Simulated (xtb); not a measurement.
xtb input (GFN-FF):

```bash
xtb mol.xyz --gfnff --opt tight --chrg 0 --uhf 0
```
mol.xyz:
```
5

F     -1.80859123     0.87204318    -0.12027153
C     -1.19277641    -0.32990127     0.05142083
Br     0.75235255    -0.11834119     0.01472242
H     -1.44634856    -0.73385834     1.02686496
H     -1.45201134    -0.99318101    -0.76823070
```

Output:

```
           -------------------------------------------------
          |                Calculation Setup                |
           -------------------------------------------------

          ==================== Thresholds ====================
          CN  :   150.00000
          rep :   500.00000
          disp:  2500.00000
          HB1 :   250.00000
          HB2 :   450.00000

          Pauling EN used:
          Z : 1  EN :  2.20
          Z : 6  EN :  2.55
          Z : 9  EN :  3.98
          Z :35  EN :  2.96
          electric field strengths (au): 0.000

           -------------------------------------------------
          |           Force Field Initialization            |
           -------------------------------------------------

          distances ...
          ----------------------------------------
          generating topology and atomic info file ...
          pair mat ...
          computing topology distances matrix with Floyd-Warshall algo ...
          making topology EEQ charges ...
          #fragments for EEQ constrain: 1
          ----------------------------------------
          generating topology and atomic info file ...
          pair mat ...
          computing topology distances matrix with Floyd-Warshall algo ...
          making topology EEQ charges ...
          #fragments for EEQ constrain: 1
          rings ...
          # BATM   0
          # H in HB   2

  atom   neighbors  erfCN metchar sp-hybrid imet pi  qest     coordinates
    1  F       1    1.02   0.00         0    0    0  -0.261   -3.417742    1.647923   -0.227280
    2  C       4    3.49   0.00         3    0    0   0.070   -2.254021   -0.623423    0.097171
    3  Br      1    1.02   0.00         0    0    0   0.024    1.421740   -0.223632    0.027821
    4  H       1    0.98   0.00         0    0    0   0.084   -2.733203   -1.386791    1.940494
    5  H       1    0.98   0.00         0    0    0   0.084   -2.743904   -1.876840   -1.451746

          #atoms :   5
          #bonds :   4
          #angl  :   6
          #tors  :   0
          #nmol  :   1
          #optfrag :   1
           -------------------------------------------------
          |                   G F N - F F                   |
          |          A general generic force-field          |
          |                  Version 1.0.3                  |
           -------------------------------------------------
          Number of HB bonds (bound hydrogen)     12
          Number of HB bonds (unbound hydrogen)   0
          Number of XB bonds                      0
[...]
 total RMSD          :         0.0484657 a0        0.0256 Å
 total power (kW/mol):        -0.6536135 (step)-2095.1914 (real)
------------------------------------------------------------------------

 ANCopt (total)                0 d,  0 h,  0 min,  0.002 sec
 optimizer setup                ...        0 min,  0.000 sec (  8.407%)
 model hessian                  ...        0 min,  0.000 sec ( 12.304%)
 ANC generation                 ...        0 min,  0.000 sec (  9.411%)
 coordinate transformation      ...        0 min,  0.000 sec (  2.171%)
 single point calculation       ...        0 min,  0.000 sec ( 20.164%)
 optimization log               ...        0 min,  0.000 sec ( 13.433%)
 hessian update                 ...        0 min,  0.000 sec (  0.984%)
 rational function              ...        0 min,  0.000 sec ( 18.028%)

================
 final structure:
================
5
 xtb: 6.7.1
F           -1.80331125063030        0.84884616587953       -0.11693710619420
C           -1.16438339856093       -0.30418281638325        0.04761593133616
Br           0.73674554246669       -0.11935921670710        0.01491871895474
H           -1.45544479529036       -0.73750623941588        1.00695388929718
H           -1.46098108798510       -0.99103652337331       -0.74804545339388

 Bond Distances (Angstroems)
 ---------------------------
F1-C2=1.3285         C2-F1=1.3285         C2-Br3=1.9104        C2-H4=1.0922         C2-H5=1.0922         Br3-C2=1.9104
H4-C2=1.0922         H5-C2=1.0922
 C  H  Rav=1.0922 sigma=0.0000  Rmin=1.0922  Rmax=1.0922     2
 F  C  Rav=1.3285 sigma=0.0000  Rmin=1.3285  Rmax=1.3285     1
 Br C  Rav=1.9104 sigma=0.0000  Rmin=1.9104  Rmax=1.9104     1

 selected bond angles (degree)
 --------------------
Br3-C2-F1=113.11               H4-C2-F1=108.97                H4-C2-Br3=108.58               H5-C2-F1=108.97
H5-C2-Br3=108.58               H5-C2-H4=108.54

 selected dihedral angles (degree)
 ---------------------------------

           -------------------------------------------------
          |                Final Singlepoint                |
           -------------------------------------------------
         :::::::::::::::::::::::::::::::::::::::::::::::::::::
         ::                     SUMMARY                     ::
         :::::::::::::::::::::::::::::::::::::::::::::::::::::
         :: total energy              -0.549491295281 Eh    ::
         :: gradient norm              0.000095067645 Eh/a0 ::
         ::.................................................::
         :: bond energy               -0.550602128141 Eh    ::
         :: angle energy               0.000203435715 Eh    ::
         :: torsion energy             0.000000000000 Eh    ::
         :: repulsion energy           0.023594930366 Eh    ::
         :: electrostat energy        -0.021356704968 Eh    ::
         :: dispersion energy         -0.001330828253 Eh    ::
         :: HB energy                  0.000000000000 Eh    ::
         :: XB energy                  0.000000000000 Eh    ::
         :: bonded atm energy          0.000000000000 Eh    ::
         :: external energy            0.000000000000 Eh    ::
         :: add. restraining           0.000000000000 Eh    ::
         :: total charge              -0.000000000000 e     ::
         :::::::::::::::::::::::::::::::::::::::::::::::::::::

           -------------------------------------------------
          |                Property Printout                |
           -------------------------------------------------

molecular dipole:
                 x           y           z       tot (Debye)
 q only:        0.286      -0.767       0.110       2.099
           -------------------------------------------------
          |                Geometry Summary                 |
           -------------------------------------------------

      molecular mass/u    :      112.9285483
   center of mass at/Å    :        0.0680417       0.0105710      -0.0017417
  moments of inertia/u·Å² :        0.1171708E+02   0.1344228E+03   0.1429706E+03
rotational constants/cm⁻¹ :        0.1438723E+01   0.1254075E+00   0.1179098E+00

 * 4 selected distances

     #   Z          #   Z                                           value/Å
     1   9 F        2   6 C                                       1.3284512
     2   6 C        3  35 Br                                      1.9103719 (max)
     2   6 C        4   1 H                                       1.0921609 (min)
     2   6 C        5   1 H                                       1.0921609

 * 3 distinct bonds (by element types)

   Z      Z             #   av. dist./Å        max./Å        min./Å
   1 H    6 C           2     1.0921609     1.0921609     1.0921609
   6 C    9 F           1     1.3284512     1.3284512     1.3284512
   6 C   35 Br          1     1.9103719     1.9103719     1.9103719

optimized geometry written to: xtbopt.xyz

           -------------------------------------------------
          | TOTAL ENERGY               -0.549491295281 Eh   |
          | GRADIENT NORM               0.000095067645 Eh/α |
           -------------------------------------------------
########################################################################
[WARNING] Runtime exception occurred
-1- gfnff_setup: Could not read topology file.
Note: The following floating-point exceptions are signalling: IEEE_UNDERFLOW_FLAG IEEE_DENORMAL
normal termination of xtb
########################################################################

------------------------------------------------------------------------
------------------------------------------------------------------------
 total:
 SCF:
 ANC optimizer:
```
